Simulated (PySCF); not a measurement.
Db⁹⁰⁺: ionisation energy

Db⁹⁰⁺ [Ne] 3s2 3p3 (4S) → Db⁹¹⁺ [Ne] 3s2 3p2 (3P), as a difference of total energies. All numbers are calculated (PySCF 2.14, the spin-free X2C one-electron Hamiltonian (Gaussian nucleus), in an uncontracted even-tempered set (16 s from 37 bohr⁻², ratio 2.5; 13 p from 48 bohr⁻², ratio 2.5; 4 d from 180 bohr⁻², ratio 2.7; 4 f from 270 bohr⁻², ratio 2.7)). Correlated levels: outer shells: 1s2 frozen; virtual orbitals above 40 to 60 times the deepest correlated orbital energy dropped. The calculations carry no spin-orbit coupling.

```json
{"method": "UHF", "ionisation energy (eV)": "14497.4"}
{"method": "LDA", "ionisation energy (eV)": "14494.6"}
{"method": "PBE", "ionisation energy (eV)": "14497.1"}
{"method": "PBE0", "ionisation energy (eV)": "14497.6"}
{"method": "r2SCAN", "ionisation energy (eV)": "14500.0"}
{"method": "BLYP", "ionisation energy (eV)": "14498.0"}
{"method": "M06-L", "ionisation energy (eV)": "14498.6"}
{"method": "MP2 (outer shells)", "ionisation energy (eV)": "14498.4"}
{"method": "SCS-MP2 (outer shells)", "ionisation energy (eV)": "14498.1"}
```

Spin-orbit coupling is strong in these open shells (close to jj coupling). The scalar numbers leave it out and a first-order estimate fails, so it can dominate the gap to the real levels.

The ground level that NIST lists for one species does not belong to the high-spin term computed here, so part of any gap is the choice of state.

Breit and QED terms and the two-electron picture change are absent.

For comparison: 13900 ± 300 eV (theoretical estimate listed by NIST; NIST Atomic Spectra Database, ionization energies).
